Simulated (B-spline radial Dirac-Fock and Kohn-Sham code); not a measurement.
## Elastic scattering of 594 eV electrons by neutral actinium

Level of theory: relativistic (Dirac) partial waves in the static field of the Dirac-Fock atom with Furness-McCarthy exchange, without polarisation or absorption potentials; a radial B-spline solver.

The run's input, task.json:

```json
{"items": [{
  "Z": 89,
  "q": 0,
  "cfg": [[1, 0, 2], [2, 0, 2], [2, 1, 6], [3, 0, 2], [3, 1, 6], [3, 2, 10], [4, 0, 2], [4, 1, 6], [4, 2, 10], [4, 3, 14], [5, 0, 2], [5, 1, 6], [5, 2, 10], [6, 0, 2], [6, 1, 6], [6, 2, 1], [7, 0, 2]],
  "A": 227,
  "rrms": 5.6697,
  "do": "elastic",
  "energies": [[594.0, 0]],
  "theta": [0, 10, 20, 30, 40, 50, 60, 70, 80, 90, 100, 110, 120, 130, 140, 150, 160, 170, 180]
}]}
```

Command: `python xray2_run.py task.json out`

| θ (°) | dσ/dΩ (a₀²/sr) | Sherman function |
| --- | --- | --- |
| 0 | 441 | 0.000 |
| 10 | 36.8 | 0.003 |
| 20 | 5.67 | -0.004 |
| 30 | 1.31 | -0.051 |
| 40 | 0.778 | 0.021 |
| 50 | 0.866 | 0.099 |
| 60 | 0.370 | 0.167 |
| 70 | 0.0131 | -0.482 |
| 80 | 0.271 | -0.141 |
| 90 | 0.548 | -0.036 |
| 100 | 0.343 | 0.007 |
| 110 | 0.0412 | -0.151 |
| 120 | 0.140 | -0.242 |
| 130 | 0.402 | -0.117 |
| 140 | 0.321 | -0.102 |
| 150 | 0.0336 | -0.225 |
| 160 | 0.136 | 0.062 |
| 170 | 0.687 | 0.013 |
| 180 | 1.02 | 0.000 |

Question: What integrated cross sections go with this distribution?

Answer: The total elastic cross section is 21.6 a₀², the first transport cross section 3.82 a₀² and the second, weighted with (3/2) sin²θ, 4.90 a₀². The mean deflection is ⟨1 − cos θ⟩ = 0.177, and 7.6 % of the collisions scatter beyond 90°.

On this grid of angles the cross section has minima near 40°, 70°, 110°, 150°, from interference among the few low partial waves with large phase shifts.

Phase shifts modulo π (rad) for κ = −1 to −5: -0.089, 0.761, -1.518, -0.815, 0.027.

Values without a named source are computed, but for edge energies of neutral atoms, which are taken from tables.
